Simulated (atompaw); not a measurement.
## osmium: PAW (atompaw) pseudisation with PBEsol, scalar-relativistic reference atom.

```json
{"Element": "Os (Z = 76)", "Generator": "atompaw 4.2.0.5", "Type": "PAW", "Functional": "PBEsol", "Relativity": "scalar-relativistic", "Frozen core": "[Xe] 4f14", "Valence charge": "8", "Reference configuration": "5d6 6s2 6p0", "Partial waves": "6s (bound): rc 3.00 bohr; 6s channel at 3.9 Ry: rc 3.00 bohr; 6p (bound, empty): rc 3.00 bohr; 6p channel at 0.35 Ry: rc 3.00 bohr; 5d (bound): rc 3.00 bohr; 5d channel at -0.15 Ry: rc 3.00 bohr", "Local potential": "troulliermartins scheme with l = 3 at 0 Ry, radius 2.60 bohr", "Core correction": "smooth core density matched at 1.75 bohr", "Augmentation charge": "sinc compensation charge, radius 2.75 bohr; PAW radius 3.00 bohr; waves and projectors: modrrkj vanderbiltortho"}
```

All-electron outer shells of the reference configuration (PBEsol, scalar-relativistic, ld1.x):

| shell | level (eV) | outermost node (bohr) | outermost maximum (bohr) |
| --- | --- | --- | --- |
| 4f | -52.02 | – | 0.40 |
| 5p | -50.86 | 0.55 | 1.03 |
| 5d | -6.29 | 0.60 | 1.36 |
| 6s | -6.19 | 1.20 | 2.48 |
| 6p | -1.23 | 1.44 | 3.51 |

Q: Does this generation succeed?

A: No. atompaw 4.2.0.5 stopped with "atompaw: The overlap operator has at least one negative eigenvalue!": the overlap operator built from these waves and projectors is not positive definite.

Run time: the atompaw run behind this lasted 20 s of wall time on one thread (processor not recorded).
